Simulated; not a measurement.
Results of a calculation; reference values are marked as such.
Species: the molybdenum ion Mo+. Configuration: [Kr] 4d5. Code: a radial shooting solver on a logarithmic mesh with Libxc functionals. Model: Dirac Kohn-Sham, PBE, spin-unpolarised, spherical densities, point nucleus; open shells are shared between the two j in proportion to 2j + 1.

Normalised radial functions P(r) = r R(r) (large component), r in bohr:

r,4s1/2
0.003382,0.0983
0.004547,0.1236
0.006114,0.1523
0.00822,0.1825
0.01105,0.2102
0.01486,0.2280
0.01998,0.2245
0.02686,0.1853
0.03611,0.0963
0.04855,-0.0461
0.06527,-0.2190
0.08775,-0.3578
0.118,-0.3617
0.1586,-0.1496
0.2133,0.2354
0.2867,0.5585
0.3855,0.5050
0.5183,-0.0230
0.7024,-0.7345
0.9444,-1.0967
1.27,-0.9336
1.707,-0.5085
2.295,-0.1765
3.086,-0.0364
4.149,-0.0039
5.578,-0.0002
7.499,0.0000
10.08,0.0000
13.56,0.0000

4s1/2: eigenvalue -71.082 eV, 3 radial nodes at r = 0.0446, 0.180, 0.513 bohr, <r> = 1.11 bohr, 90 % of the charge inside 1.62 bohr.

Cost: the run behind this took 0.14 s of wall time on one thread (processor not recorded).
